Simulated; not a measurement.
Someone proposes this structure and relaxes it. [Mo(O)F4]+ (intended: bonds Mo1–O2, Mo1–F3, Mo1–F4, Mo1–F5, Mo1–F6), all coordinates scaled by 0.88.

```xyz
6

Mo     0.0678    -0.0388     0.0636
O      1.0226    -0.5853     0.9589
F     -0.9738     0.5574    -0.9133
F      0.0461     1.3893     0.7073
F      0.9141    -0.2741    -1.2336
F     -1.0769    -1.0484     0.4169
```
Charge +1, spin multiplicity 2.

Question: Where does a relaxation with B3LYP (VWN5)/def2-TZVP with def2 ECPs, unrestricted take it?

Answer: After 17 energy evaluations the energy has fallen by 294.6 kcal/mol and the intended bonds are there. The end point (C2v): minimum.

Final geometry:
Bonds (Å): Mo1–O2 1.824, Mo1–F3 1.778, Mo1–F4 1.778, Mo1–F5 1.803, Mo1–F6 1.803; angles (°): O2–Mo1–F3 120.1, O2–Mo1–F4 120.1, O2–Mo1–F5 79.3, O2–Mo1–F6 79.3, F3–Mo1–F4 119.8, F3–Mo1–F5 95.3, F3–Mo1–F6 95.3, F4–Mo1–F5 95.3, F4–Mo1–F6 95.3, F5–Mo1–F6 158.6.

At the end point <S²> = 0.76. Spin–orbit coupling is left out, which matters for heavy atoms. The multiplicity was held at 2; other spin states were not compared, and one may lie lower. Bonds are judged by distance (1.2 times the sum of covalent radii, 1.32 for bridging hydrogen, 1.5 where pieces are held stiffly; atoms across a flat four-ring of two O, N, S or halogen bridges, and doubly bridged s-block atoms, are not joined).
